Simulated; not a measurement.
Cn, configuration [Rn] 5f14 6d10 7p2 (a chosen configuration; the ground configuration is not known). All-electron calculation, Dirac Kohn-Sham, PBE, spin-unpolarised, spherical densities, finite nucleus; open shells are shared between the two j in proportion to 2j + 1; Fermi nuclear charge, rms radius 6.07 fm (estimated from 0.836 A^(1/3) + 0.57 fm). Program: a radial shooting solver on a logarithmic mesh with Libxc functionals.

Normalised radial functions P(r) = r R(r) (large component), r in bohr:

```
   r/bohr * 5f5/2, o 5f7/2 (the largest magnitude, 1.33, reaches the edge; | marks zero, & curves that meet)
 0.002325                             &
  0.00275                             &
 0.003227                             &
 0.003817                             &
 0.004516                             &
 0.005299                             &
 0.006268                             &
 0.007415                             &
 0.008702                             &
  0.01029                             &
  0.01208                             &
  0.01429                             &
   0.0169                             &
  0.01984                             &
  0.02347                             &
  0.02754                             &
  0.03257                             |&
  0.03853                             |&
  0.04522                             | &
  0.05349                             | o*
  0.06328                             |   &
  0.07426                             |    o*
  0.08784                             |      o*
   0.1031                             |         &
   0.1219                             |           o*
   0.1442                             |             o*
   0.1693                             |              o*
   0.2002                             |             &
   0.2369                             |         &
    0.278                             |   &
   0.3288                        *o   |
   0.3859               *o            |
   0.4565        *o                   |
     0.54   *o                        |
   0.6337  &                          |
   0.7496    &                        |
   0.8797         &                   |
    1.041              &              |
    1.231                   o*        |
    1.445                       &     |
    1.709                          &  |
    2.021                            &|
    2.372                            &|
    2.806                             &
    3.293                             &
    3.895                             &
    4.608                             &
    5.407                             &
    6.397                             &
    7.567                             &
     8.88                             &
     10.5                             &
    12.33                             &
    14.58                             &
```

5f5/2: eigenvalue -79.745 eV, 1 radial node at r = 0.299 bohr, <r> = 0.703 bohr, 90 % of the charge inside 1.06 bohr. 5f7/2: eigenvalue -73.431 eV, 1 radial node at r = 0.304 bohr, <r> = 0.720 bohr, 90 % of the charge inside 1.09 bohr.

Time and hardware: the run behind this needed 0.34 s on one thread of Intel Xeon Platinum 8259CL. The host was shared, so the time is rough.
